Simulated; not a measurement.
Program: an electronic-structure code. Geometries: PBE0-D4/def2-TZVP. ΔE: electronic, gas phase. CCSD(T)/CBS is the MP2 limit (def2-TZVPP, def2-QZVPP) plus CCSD(T) − MP2 in def2-TZVPP, frozen cores. This one scheme is used for every species. DFT in def2-TZVPP. Each species was taken in one conformer, which may not be the lowest.

`NC#C[SiH2][SiH3]` + `OCF` → `FCO[SiH2][SiH3]` + `C#CN`  (ligand exchange at the Si–C bond)

Question: Is it downhill or uphill in electronic energy at CCSD(T)/CBS, and by how much? (Best estimate.)

Answer: the program gave: Downhill: ΔE = -28.8 kJ/mol.

Question: What do these levels give: PBE0-D4, ωB97X-V, B2PLYP, r2SCAN, PBE0, HF/def2-TZVPP, MP2/def2-TZVPP, CCSD(T)/def2-TZVPP, HF/def2-QZVPP, HF/CBS(def2), MP2/CBS(def2), CCSD/CBS(def2)? (An estimate is asked.)

Answer: The calculation gave: PBE0-D4 -18.8, ωB97X-V -30.4, B2PLYP -27.0, r2SCAN -22.2, PBE0 -17.3, HF/def2-TZVPP -36.3, MP2/def2-TZVPP -25.1, CCSD(T)/def2-TZVPP -27.9, HF/def2-QZVPP -37.6, HF/CBS(def2) -37.8, MP2/CBS(def2) -26.0, CCSD/CBS(def2) -31.1 kJ/mol.

Largest T1 diagnostic among the species: 0.013.

From PBE to PBE0 (25 % exact exchange), in def2-TZVPP and without D4, ΔE moves by −3.1 kJ/mol. In def2-TZVPP, CCSD(T) changes the Hartree–Fock value by +8.4 kJ/mol (the triples alone add +2.3 kJ/mol) and MP2 changes it by +11.2 kJ/mol.

Wall times of runs on species here (6 to 12 atoms): PBE0-D4/def2-TZVPP single point (4 runs), 0.6 to 3.4 s each on 2 to 4 threads; CCSD(T)/def2-QZVPP single point, 2.9 min on 2 threads. The processor was Arm Neoverse V1 (where recorded). Some hosts were shared, and the program was a development build.
